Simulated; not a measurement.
Values are calculated unless marked as measured or tabulated.
Q: Numerical settings for neutral roentgenium, [Rn] 5f14 6d10 7s1. Code: a radial shooting solver on a logarithmic mesh with Libxc functionals. Model: Dirac Kohn-Sham, PBEsol, spin-unpolarised, spherical densities, point nucleus. The defaults (mesh step 0.008 in ln r, mesh end at 40 bohr or more with all orbitals vanishing there, Anderson mixing 0.5 over 9 steps, residual threshold near 1e-9 with the energy settled to 1e-9 hartree or 1e-11 of itself, here a cap of 97 iterations) give E = -46335.882 hartree and 6d5/2 at -5.446 eV in 15 iterations. Run on one thread of a shared host, so times are rough (Arm Neoverse N1): 0.31 s of CPU time, 0.31 s wall, 15 iterations on 2728 mesh points. One setting is changed at a time: mesh step in ln r 0.03; mesh step in ln r 0.02; mesh step in ln r 0.012; mesh end (bohr) 8; mesh end (bohr) 1; residual threshold 1e-13; residual threshold 0.001; mixing 0.2; linear mixing, mixing 0.05; linear mixing, mixing 0.8; mixing history 2; iteration cap 2. Which runs fail to converge, and which converge to a wrong energy?

A: Not converged within the cap: linear mixing, mixing 0.05; linear mixing, mixing 0.8; iteration cap 2. Settled on a wrong energy, with an occupied level pushed above zero by the early mesh end: mesh end (bohr) 1 (+508 hartree). Apart from these: no run marked as converged misses the energy by more than 1 mhartree.
